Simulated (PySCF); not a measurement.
SMILES CC(C)(C)CCl (C₅H₁₁Cl) (GFN2-xTB optimised geometry):

```
17

C      1.373    -0.109     0.000
C     -0.160    -0.109     0.000
C     -0.673    -0.847     1.237
C     -0.673     1.332     0.000
C     -0.616    -0.831    -1.271
Cl    -2.391    -0.912    -1.415
H      1.759    -1.126    -0.003
H      1.744     0.396     0.888
H      1.759     0.409    -0.875
H     -0.304    -1.871     1.254
H     -0.336    -0.345     2.141
H     -1.759    -0.873     1.242
H     -0.302     1.871    -0.869
H     -0.338     1.850     0.895
H     -1.759     1.349    -0.021
H     -0.260    -1.861    -1.282
H     -0.260    -0.312    -2.161
```

Calculation: PySCF 2.14.0 with PBE/def2-SVP.

Question: What are the frontier orbital energies and the dipole moment?

Answer: HOMO-2 -7.88 eV, HOMO-1 -6.65 eV, HOMO -6.62 eV, LUMO 0.34 eV, LUMO+1 0.98 eV; dipole moment 1.71 D.

On the same geometry PBE0/def2-SVP (PySCF 2.14.0) gives HOMO-2 -9.29 eV, HOMO-1 -8.10 eV, HOMO -8.09 eV, LUMO 1.29 eV, LUMO+1 2.04 eV; dipole moment 1.84 D.

Meta-Löwdin charges at PBE/def2-SVP: C1 -0.30, C2 0.08, C3 -0.31, C4 -0.31, C5 -0.14, Cl6 -0.13, H7 0.10, H8 0.10, H9 0.10, H10 0.09, H11 0.10, H12 0.11, H13 0.09, H14 0.10, H15 0.11, H16 0.11, H17 0.11.
